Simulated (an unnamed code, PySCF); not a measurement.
Si(F)(Cl)2(OMe) (CH3Cl2FOSi), SMILES O([Si](Cl)(Cl)F)C. Atoms are numbered in the order given.

```xyz
9

C     -2.3036    -0.1191    -1.2343
O     -0.9632     0.3419    -1.1593
Si     0.1878    -0.1404    -0.1168
F      0.6680    -1.6436    -0.4441
Cl     1.7855     1.1044    -0.3046
Cl    -0.5238    -0.1566     1.8064
H     -2.7907    -0.0915    -0.2452
H     -2.3447    -1.1496    -1.6245
H     -2.8524     0.5417    -1.9200
```

The structure is a stationary point at B3LYP-D3(BJ)/def2-SVP. The values are those of a single conformer.

Two levels are set side by side: PBE-D3(BJ)/def2-SVP (unnamed code) and B3LYP-D3(BJ)/def2-SVP (unnamed code). Each level has its own optimised geometry; the coordinates shown are those of the second. Frequencies come from the Hessian of PySCF at each geometry. Differences are taken from unrounded values.

```tsv
quantity	B3LYP-D3(BJ)
mean bond length (Å)	1.506
bond C1–O2 (Å)	1.419
bond O2–Si3 (Å)	1.626
bond Si3–F4 (Å)	1.612
bond Si3–Cl5 (Å)	2.034
bond Si3–Cl6 (Å)	2.051
bond C1–H7 (Å)	1.103
bond C1–H8 (Å)	1.103
bond C1–H9 (Å)	1.099
highest harmonic wavenumber (cm⁻¹)	3136
mean harmonic wavenumber (cm⁻¹)	1034
zero-point energy (kcal/mol)	31.04
```

Problem. What does PBE-D3(BJ) give, and how far is it from B3LYP-D3(BJ)? (The exact figures need the calculation; the answer reports its results.)

Solution. 
```tsv
quantity	PBE-D3(BJ)	PBE-D3(BJ) minus B3LYP-D3(BJ)
mean bond length (Å)	1.514	0.009
bond C1–O2 (Å)	1.424	0.005
bond O2–Si3 (Å)	1.641	0.015
bond Si3–F4 (Å)	1.624	0.012
bond Si3–Cl5 (Å)	2.039	0.005
bond Si3–Cl6 (Å)	2.056	0.006
bond C1–H7 (Å)	1.112	0.009
bond C1–H8 (Å)	1.111	0.008
bond C1–H9 (Å)	1.107	0.008
highest harmonic wavenumber (cm⁻¹)	3070	-66
mean harmonic wavenumber (cm⁻¹)	1005	-29
zero-point energy (kcal/mol)	30.18	-0.86
```

Exact exchange shortens and stiffens bonds; PBE has none. Differences between two approximate levels are no errors against the true value.
